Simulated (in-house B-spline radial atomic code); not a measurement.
One electron outside the [Rn] 5f14 core: the dubnium ion Db⁴⁺

Computed with a B-spline radial code for spherical atoms, no-pair Dirac-Coulomb Hamiltonian, finite nucleus. Rungs: frozen-core Dirac-Hartree-Fock (DHF); Brueckner orbitals from the second-order correlation potential; the same with the Coulomb interaction screened by the core and the hole-particle interaction summed; Breit and QED terms from differences of relaxed Dirac-Fock atoms, where computed. Partial waves beyond l = 6 are extrapolated. The tables show a selection of states; those near core-excited levels, with erratic corrections or far from their DHF start are never shown.

The lowest nd levels tend to come out too strongly bound in this method, by some 0.05 to 0.2 eV for each d electron where measurements exist, which shifts their lines and rates.

Command:
```bash
python run_mb.py task.json out
```
Settings (nuclear radius in fm, box in bohr, cutoff in hartree):
```
basis_form          2
Z                   105
core_configuration  [Rn] 5f14
rms_radius          5.95995
mass_number         268
speed_of_light      137.036
box_radius          60.578
lmax                6
intervals           68
virtual_cutoff      22050.0
```

Time taken, with all properties: 9 min on 1 thread of Arm Neoverse V1, with other jobs on the host.

Removal energies (eV):

| state | DHF | second order | screened | Breit + QED | final |
| --- | --- | --- | --- | --- | --- |
| 6d3/2 | 43.2835 | 45.3077 | 44.9617 | -0.00497 | 44.9568 |
| 6d5/2 | 41.951 | ? | ? | ? | ? |
| 7s1/2 | 41.6142 | 43.6146 | 42.9935 | -0.0929 | 42.9007 |
| 7p1/2 | 34.3897 | 36.0512 | 35.5404 | -0.0656 | 35.4748 |
| 7p3/2 | 30.572 | 31.6861 | 31.3482 | -0.0244 | 31.3238 |
| 8s1/2 | 22.2537 | 22.9045 | 22.7035 | -0.0344 | 22.6691 |
| 7d3/2 | 21.8626 | ? | ? | ? | ? |

**Question.** What does correlation do to 7d3/2?

**Answer.** It adds 0.6341 eV to the removal energy in second order and 0.4732 eV with screening; Breit and QED add -0.00555 eV, for a final 22.3303 eV.

**Question.** What does correlation do to 6d5/2?

**Answer.** It adds 1.572 eV to the removal energy in second order and 1.409 eV with screening; Breit and QED add 0.00868 eV, for a final 43.3691 eV.

**Question.** How does the lowest state compare with the NIST ionisation energy?

**Answer.** 6d3/2 is bound by 45.0 eV, without recoil; NIST lists 43 ± 1.9 eV (tabulated theory), a difference of +2 eV.

Electric-dipole lines from 6d3/2 (reduced matrix elements in atomic units, length form, static core polarisation, sign of DHF taken positive):

| upper | DHF | + core polarisation | + Brueckner | λ (nm) | A (s⁻¹) |
| --- | --- | --- | --- | --- | --- |
| 7p1/2 | 1.962 | 1.641 | 1.596 | 130.76 | 1.15e+09 |
| 7p3/2 | 0.7068 | 0.6281 | 0.6075 | 90.945 | 2.49e+08 |

Magnetic hyperfine constants per unit nuclear g factor (MHz, nucleus as a uniformly magnetised ball; they apply to isotopes with nuclear spin):

```tsv
state	DHF	+ core polarisation	+ Brueckner
7s1/2	107000	118900	124800
7p1/2	28870	32320	36240
7p3/2	1222	1652	1834
8s1/2	38640	42670	43470
```

**Question.** What is the static scalar polarisability of 6d3/2?

**Answer.** 5.848 bohr³: 3.694 from the core and 2.154 from the valence electron, Pauli blocking included.
